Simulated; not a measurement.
Reactions of GeH8OSi2 (`[SiH3]O[SiH2][GeH3]`).

Program: an electronic-structure code. Geometries: PBE0-D4/def2-TZVP. ΔE: electronic, gas phase. CCSD(T)/CBS is the MP2 limit (def2-TZVPP, def2-QZVPP) plus CCSD(T) − MP2 in def2-TZVPP, frozen cores. This one scheme is used for every species. DFT in def2-TZVPP. def2 core potentials past Kr. For Ge, Sn outer-core shells are correlated without core-valence functions, which leaves a few kJ/mol of doubt a bond. Scalar relativity is left out up to krypton. One conformer a species, not always the lowest.

```tsv
reaction	PBE0-D4 (eV)	r2SCAN-D4 (eV)	B2PLYP (eV)	HF/CBS(def2) (eV)
`[SiH3]O[SiH2][GeH3]` + `CS[SiH2]S` → `[SiH3]S[SiH2]S` + `CO[SiH2][GeH3]`	0.81	0.86	0.96	1.10
`[SiH3]O[SiH2][GeH3]` + CH₃SH → `CS[SiH2]O[SiH3]` + GeH₄	-0.61	-0.65	-0.61	-0.60
`[SiH3]O[SiH2][GeH3]` + `F[SiH](F)S` → `F[SiH](F)[S][GeH3]` + `[SiH3]O[SiH3]`	-0.39	-0.42	-0.45	-0.56
`[SiH3]O[SiH2][GeH3]` + `C=C(O)S` → `C=C(O)S[SiH3]` + `O[SiH2][GeH3]`	0.39	0.45	0.55	0.78
`[SiH3]O[SiH2][GeH3]` + CH₃OH → `CO[SiH2]O[SiH3]` + GeH₄	-0.96	-1.07	-1.13	-1.30
`[SiH3]O[SiH2][GeH3]` + `N=[CH][SnH3]` → `[SiH3]/N=[CH]\[SnH3]` + `O[SiH2][GeH3]`	0.65	0.67	0.74	0.96
`[SiH3]O[SiH2][GeH3]` + GeH₄ → `[GeH3][SiH2][GeH3]` + `O[SiH3]`	0.64	0.73	0.83	1.10
`[SiH3]O[SiH2][GeH3]` + `OB(O)O` → `OB(O)[O][GeH3]` + `[SiH3]O[SiH3]`	-0.03	-0.12	-0.23	-0.43
`[SiH3]O[SiH2][GeH3]` → GeH₄ + `[SiH]O[SiH3]`	2.23	2.28	2.01	1.96
`[SiH3]O[SiH2][GeH3]` + `O[SiH3]` → `[SiH3]O[SiH2]O[SiH3]` + GeH₄	-1.13	-1.23	-1.29	-1.55
```

(1) Give the CCSD(T)/CBS values in the same order. (Estimate.)

Largest T1 diagnostic: 0.015, for `[SiH3]/N=[CH]\[SnH3]`.

Answers

(1) The program gave: 0.92, -0.64, -0.44, 0.49, -1.08, 0.73, 0.76, -0.17, 2.11, -1.26 eV.

Wall times of runs on species here (5 to 13 atoms): PBE0-D4/def2-TZVPP single point (23 runs), 0.35 to 7 s each; PBE0-D4/def2-TZVP vibrational analysis (18 runs), 7.5 s to 4.2 min each. They ran on 2 to 4 threads of various AMD EPYC, Arm Neoverse and Intel Xeon processors (where recorded). Some hosts were shared with other jobs. The program was a development build.
